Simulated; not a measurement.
Two members of one family (Oligo(thiophene), silylethynyl ends), computed with an electronic-structure code in the gas phase. Binding counts from free atoms in the multiplicity of their measured ground term, without zero-point energy. The structures are stationary points that may keep the symmetry of their start.

First: C[Si](C)(C)C#Cc1ccc(-c2ccc(-c3ccc(C#C[Si](C)(C)C)s3)s2)s1 (singlet, charge 0, PBE-D4/def2-SVP geometry).

Cartesian coordinates in Å:
```
C 10.0703 0.6950 0.2358
Si 9.4829 -0.7204 -0.8708
C 9.8472 -0.3329 -2.6851
C 10.3026 -2.3471 -0.3641
C 7.6560 -0.9148 -0.6611
C 6.4352 -1.0664 -0.5179
C 5.0508 -1.2484 -0.3556
C 4.3411 -2.4331 -0.1304
C 2.9479 -2.2392 -0.0165
C 2.5548 -0.9026 -0.1499
C 1.2290 -0.3431 -0.0882
C 0.8205 0.9879 -0.2129
C -0.5781 1.1617 -0.0963
C -1.2731 -0.0302 0.1195
C -2.6879 -0.2478 0.2874
C -3.3698 -1.4523 0.4922
C -4.7674 -1.2969 0.6170
C -5.1907 0.0317 0.5090
C -6.4948 0.5507 0.5835
C -7.6465 1.0019 0.6505
Si -9.3769 1.6421 0.7568
C -9.3097 3.5307 0.8135
C -10.1693 0.9563 2.3304
C -10.3313 1.0580 -0.7668
S -3.8109 1.0932 0.2498
S -0.1576 -1.3812 0.1767
S 3.9484 0.1206 -0.4215
H 11.1658 0.8386 0.1341
H 9.5723 1.6470 -0.0378
H 9.8468 0.4852 1.3012
H 9.3477 0.6055 -2.9990
H 10.9393 -0.2125 -2.8453
H 9.4894 -1.1486 -3.3459
H 11.4051 -2.2796 -0.4757
H 10.0782 -2.5928 0.6931
H 9.9441 -3.1863 -0.9942
H 4.8443 -3.4064 -0.0551
H 2.2280 -3.0499 0.1610
H 1.5290 1.8097 -0.3838
H -1.0820 2.1363 -0.1673
H -2.8526 -2.4208 0.5488
H -5.4743 -2.1208 0.7813
H -10.3340 3.9528 0.8789
H -8.8265 3.9396 -0.0962
H -8.7363 3.8823 1.6943
H -10.1853 -0.1521 2.3157
H -11.2155 1.3140 2.4287
H -9.6080 1.2778 3.2307
H -11.3806 1.4205 -0.7334
H -10.3528 -0.0494 -0.8210
H -9.8650 1.4365 -1.6980
```

```tsv
level	HOMO (eV)	LUMO (eV)	gap (eV)	binding per atom (eV)
PBE-D4/def2-SVP	-4.69	-2.86	1.84	4.89
PBE0-D4/def2-SVP	-5.51	-2.35	3.15	4.80
```

Second: C[Si](C)(C)C#Cc1ccc(-c2ccc(-c3ccc(-c4ccc(C#C[Si](C)(C)C)s4)s3)s2)s1 (singlet, charge 0, PBE-D4/def2-SVP geometry).

```xyz
58

C     3.782    3.634   11.041
Si    3.880    1.776   10.706
C     5.613    1.127   11.093
C     2.581    0.854   11.725
C     3.544    1.476    8.914
C     3.340    1.275    7.709
C     3.116    1.047    6.340
C     4.050    0.878    5.312
C     3.460    0.667    4.047
C     2.062    0.670    4.074
C     1.138    0.488    2.983
C    -0.259    0.480    2.996
C    -0.835    0.271    1.723
C     0.107    0.113    0.702
C    -0.103   -0.115   -0.703
C     0.839   -0.258   -1.726
C     0.262   -0.472   -2.998
C    -1.134   -0.498   -2.981
C    -2.058   -0.690   -4.071
C    -3.457   -0.724   -4.038
C    -4.047   -0.934   -5.303
C    -3.113   -1.068   -6.337
C    -3.339   -1.284   -7.708
C    -3.543   -1.475   -8.915
Si   -3.883   -1.758  -10.709
C    -4.394   -0.116  -11.496
C    -2.308   -2.417  -11.518
C    -5.285   -3.019  -10.853
S    -1.478   -0.926   -5.704
S    -1.728   -0.250   -1.350
S     1.731    0.230    1.352
S     1.480    0.940    5.702
H     2.775    4.030   10.796
H     4.524    4.187   10.433
H     3.984    3.848   12.112
H     6.378    1.647   10.481
H     5.861    1.291   12.162
H     5.687    0.041   10.884
H     1.559    1.211   11.484
H     2.619   -0.236   11.526
H     2.754    1.013   12.810
H     5.132    0.910    5.499
H     4.033    0.514    3.121
H    -0.842    0.624    3.917
H    -1.918    0.234    1.539
H     1.921   -0.207   -1.544
H     0.844   -0.607   -3.920
H    -4.028   -0.597   -3.108
H    -5.128   -0.993   -5.485
H    -5.303    0.292  -11.010
H    -3.587    0.639  -11.400
H    -4.611   -0.253  -12.576
H    -1.990   -3.372  -11.053
H    -2.475   -2.599  -12.601
H    -1.475   -1.693  -11.416
H    -6.205   -2.650  -10.356
H    -5.004   -3.982  -10.382
H    -5.525   -3.214  -11.920
```

Q: Estimate how these quantities change from the first to the second (second minus first).

A: 
```csv
level,Δ HOMO (eV),Δ LUMO (eV),Δ gap (eV),Δ binding per atom (eV)
PBE-D4/def2-SVP,0.10,-0.08,-0.19,0.09
PBE0-D4/def2-SVP,0.14,-0.11,-0.24,0.08
```

Timing: 13 timed runs behind this (inputs of 51 to 58 atoms) took 4.4 to 25 s of wall time each (median 10 s), on one NVIDIA H100 GPU, with 2 threads of AMD EPYC 7R13. Among them: PBE-D4/def2-SVP single point (5 runs), 4.4 to 10 s each; PBE0-D4/def2-SVP single point (5 runs), 7.5 to 11 s each; PBE-D4/def2-SVP relaxation (2 runs), 22 to 25 s each. Launch command of the longest: `dft run in.yaml --threads 2 --pin off --events-out ev --progress --plain --max-ram 32768MiB --backend cuda --devices 0, --max-vram 18GiB`. Each time covers all that its run computed. The hosts and some GPUs were shared, so the times are rough. The program was a development build.
